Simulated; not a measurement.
Basis-set extrapolation for `F[C]1=C([SiH3])[CH2][AlH]1` (PBE0-D4/def2-TZVP geometry, frozen core). Multiplicity 1, RHF reference.

```csv
,def2-TZVPP,def2-QZVPP
HF,-747.432166,-747.457416
MP2 correlation,-0.924828,-0.993942
CCSD(T) correlation,-1.011636,not run
```

Energies in hartree. Use E(X) = E(∞) + A·exp(−7.88·√X) for Hartree–Fock and E(X) = E(∞) + B·X^(−2.97) for correlation, with X = 3 and 4, and add CCSD(T) minus MP2 of the smaller set to the MP2 limit.

Question: What is the CCSD(T) energy at the basis-set limit?

Answer: HF limit: -747.457416 + (-0.025250) × 0.13774 = -747.46089. MP2 limit: -0.993942 + (-0.069114) × 0.74074 = -1.04514. Higher-order term: -1.011636 − (-0.924828) = -0.08681. Total: -748.59284 hartree, 93.5 kcal/mol below CCSD(T)/def2-TZVPP.

Wall times of runs on this molecule (12 atoms): PBE0-D4/def2-TZVPP single point, 4.2 s; CCSD(T)/def2-TZVPP single point, 4.5 min. They ran on 4 threads of Arm Neoverse V2. The hosts were shared with other jobs. The program was a development build.
